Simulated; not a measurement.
Consider the silylene formation by 1,1-elimination: `C#CC([SiH3])[SiH3]` → `C#CC[SiH3]` + `[SiH2]`.

Computed with an electronic-structure code on PBE0-D4/def2-TZVP structures; ΔE is electronic, products minus reactants. CCSD(T)/CBS is the MP2 limit (def2-TZVPP, def2-QZVPP) plus CCSD(T) − MP2 in def2-TZVPP, frozen cores. This one scheme is used for every species. DFT in def2-TZVPP.

```json
{"level": "ωB97M-V", "ΔE (kJ/mol)": "235.6"}
{"level": "PBE0", "ΔE (kJ/mol)": "241.9"}
{"level": "MP2/def2-QZVPP", "ΔE (kJ/mol)": "262.0"}
{"level": "HF/CBS(def2)", "ΔE (kJ/mol)": "214.0"}
```

(1) What does CCSD(T)/CBS give? (Estimate.)

Largest T1 diagnostic among the species: 0.014.

## Answers

(1) The calculation gave: +241.1 kJ/mol. The listed levels differ from it by -5.5, 0.8, 20.9, -27.1 kJ/mol.

In def2-TZVPP, CCSD(T) changes the Hartree–Fock value by +21.6 kJ/mol (the triples alone add +6.2 kJ/mol) and MP2 changes it by +45.0 kJ/mol. The D4 term adds +18.6 kJ/mol with B3LYP and +10.2 kJ/mol with PBE0; it sums over pairs of atoms, weighted by their polarisabilities, and B3LYP, whose exchange is more repulsive, gets the larger term.

B3LYP here is the variant with VWN-RPA as its local correlation; programs differ in this.

CCSD(T)/CBS has its own doubt, a few kJ/mol and more with outer-core shells, so smaller differences from it don't rank the levels.

Wall times of runs on species here (3 to 10 atoms): CCSD(T)/def2-QZVPP single point, 2.1 s; PBE0-D4/def2-TZVP vibrational analysis (2 runs), 0.9 s to 1.9 min each. They ran on 2 threads of AMD EPYC 9R14 (where recorded). Some hosts were shared with other jobs. The program was a development build.
